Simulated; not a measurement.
Ti(fmdH)3 (C₃H₉N₆Ti). The state is a doublet with charge 0. Geometry r2SCAN-D4/def2-SVP, basis def2-TZVP.

```tsv
run	HOMO (eV)	LUMO (eV)
A	-3.62	-1.26
B	-2.87	-1.77
C	-2.97	-1.82
D	-4.46	-0.63
E	-2.51	-1.97
```

No other spin state of charge 0 was run.

HOMO and LUMO are taken over both spins.

**Question.** The runs used B97M-V, PBE, PBE0, r2SCAN, r2SCANh. Estimate which is which.

**Answer.** A r2SCANh (10 % exact exchange); B r2SCAN (0 % exact exchange); C B97M-V (0 % exact exchange); D PBE0 (25 % exact exchange); E PBE (0 % exact exchange). Exact exchange lowers occupied and raises empty levels; among semilocal functionals meta-GGAs tend to open the gap a little, and such runs are hard to tell apart. The gap grows from 0.54 eV (PBE) to 3.83 eV (PBE0).

Timing: 5 timed runs behind this (inputs of 19 atoms) needed 14 s to 2.1 min of wall time each (median 62 s), on 4 threads of Arm Neoverse V2. The hosts were shared, and the program was a development build.
